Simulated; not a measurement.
Task: Fr40+, configuration [Kr] 4d10 4f1. Method: Dirac Kohn-Sham, PBE, spin-unpolarised, spherical densities, point nucleus; open shells fill j = l - 1/2 first; computed with a radial shooting solver on a logarithmic mesh with Libxc functionals. Some entries of the table are withheld. Estimate them.

orbital  occ.  eigenvalue (eV)  <r^2> (bohr^2)
1s1/2       2        -102895.9       0.0003051
2s1/2       2        -20183.34        0.004540
2p1/2       2        -19483.68        0.003165
2p3/2       4        -16574.38        0.004339
3s1/2       2        -6234.647         0.02904
3p1/2       2        -5921.979             (1)
3p3/2       4        -5253.178             (2)
3d3/2       4        -4754.452         0.02433
3d5/2       6        -4615.137         0.02592
4s1/2       2              (3)          0.1230
4p1/2       2        -2480.567          0.1214
4p3/2       4        -2280.634          0.1422
4d3/2       4        -2061.827             (4)
4d5/2       6        -2021.353             (5)
4f5/2       1        -1755.073          0.1195
4f7/2       0        -1743.299          0.1218
5s1/2       0              (6)          0.3877
5p1/2       0        -1353.343          0.3961
5p3/2       0        -1275.115          0.4460

Result: 
(1) 3p1/2 <r^2> (bohr^2): 0.02623
(2) 3p3/2 <r^2> (bohr^2): 0.03221
(3) 4s1/2 eigenvalue (eV): -2618.896
(4) 4d3/2 <r^2> (bohr^2): 0.1359
(5) 4d5/2 <r^2> (bohr^2): 0.1417
(6) 5s1/2 eigenvalue (eV): -1417.436

The calculation behind this took 0.12 s of wall time on one thread (processor not recorded).
